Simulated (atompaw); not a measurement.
mercury PAW (atompaw): all-electron and pseudo phase curves

- Element: mercury
- Generator: atompaw 4.2.0.5
- Type: PAW
- Functional: PBE
- Relativity: scalar-relativistic
- Frozen core: [Kr] 4d10 4f14
- Valence charge: 20
- Reference configuration: 5s2 5p6 5d10 6s2 6p0
- Partial waves: 5s (bound): rc 1.00 bohr; 6s (bound): rc 2.05 bohr; 5p (bound): rc 1.15 bohr; 6p (bound, empty): rc 1.50 bohr; 5d (bound): rc 2.05 bohr; 5d channel at -0.2 Ry: rc 2.05 bohr
- Local potential: ultrasoft scheme with l = 3 at 0 Ry, radius 1.80 bohr
- Core correction: smooth core density matched at 1.35 bohr
- Augmentation charge: besselshape compensation charge, radius 1.95 bohr; PAW radius 2.05 bohr; waves and projectors: custom polynom vanderbiltortho

The phase is arctan(r·u′/u) with u = r·R(r), unwrapped; energies in Ry, scanned from -11 to 5 Ry. A pole is an energy at which the radial function vanishes at the test radius. The pseudo phase is shifted by a multiple of π to meet the all-electron one at the reference energy, and phase errors are pseudo minus all-electron; the curves can meet again beyond the range given. Levels narrower than the energy grid can be missing from the lists of poles.

Problem. For each channel, where are the poles, and over which energies does the pseudopotential scatter like the atom?

Solution.

| channel | radius (bohr) | reference energy (Ry) | poles, all-electron | poles, pseudo | unbroken range about the reference energy with phases within 0.05 rad | phase error 1 Ry above the reference energy (rad) |
| --- | --- | --- | --- | --- | --- | --- |
| s | 2.05 | -0.50 | -8.63, 4.41 | -8.63, -3.58 | above -3.1 | +0.017 |
| p | 2.05 | -0.08 | -4.69 | -4.69 | the whole range | -0.000 |
| d | 2.05 | -0.72 | 0.20 | 0.20 | below 4.8 | +0.000 |

Note: ghost state, extra bound levels that the all-electron valence spectrum of the same l lacks: s at -49.5 eV. A true bound ghost makes a file unfit for plane-wave use.

Phases in the s channel:

| E (Ry) | all-electron | pseudo |
| --- | --- | --- |
| -11.00 | 1.405 | 4.544 |
| -10.52 | 1.398 | 4.537 |
| -10.04 | 1.390 | 4.529 |
| -9.56 | 1.376 | 4.514 |
| -9.08 | 1.337 | 4.474 |
| -8.60 | -1.611 | 1.529 |
| -8.12 | -1.727 | 1.411 |
| -7.64 | -1.748 | 1.389 |
| -7.16 | -1.762 | 1.374 |
| -6.68 | -1.774 | 1.361 |
| -6.20 | -1.786 | 1.347 |
| -5.72 | -1.799 | 1.331 |
| -5.24 | -1.814 | 1.312 |
| -4.76 | -1.832 | 1.286 |
| -4.28 | -1.852 | 1.245 |
| -3.80 | -1.878 | 1.046 |
| -3.32 | -1.910 | -1.829 |
| -2.84 | -1.952 | -1.917 |
| -2.36 | -2.010 | -1.988 |
| -1.88 | -2.095 | -2.080 |
| -1.40 | -2.230 | -2.221 |
| -0.92 | -2.468 | -2.465 |
| -0.44 | -2.905 | -2.905 |
| 0.04 | -3.525 | -3.516 |
| 0.52 | -4.003 | -3.986 |
| 1.00 | -4.267 | -4.247 |
| 1.48 | -4.415 | -4.395 |
| 1.96 | -4.508 | -4.487 |
| 2.44 | -4.572 | -4.551 |
| 2.92 | -4.618 | -4.597 |
| 3.40 | -4.655 | -4.632 |
| 3.88 | -4.684 | -4.661 |
| 4.36 | -4.710 | -4.685 |
| 4.84 | -4.732 | -4.705 |

The atompaw run behind this needed 17 s (wall time) on one thread (processor not recorded).
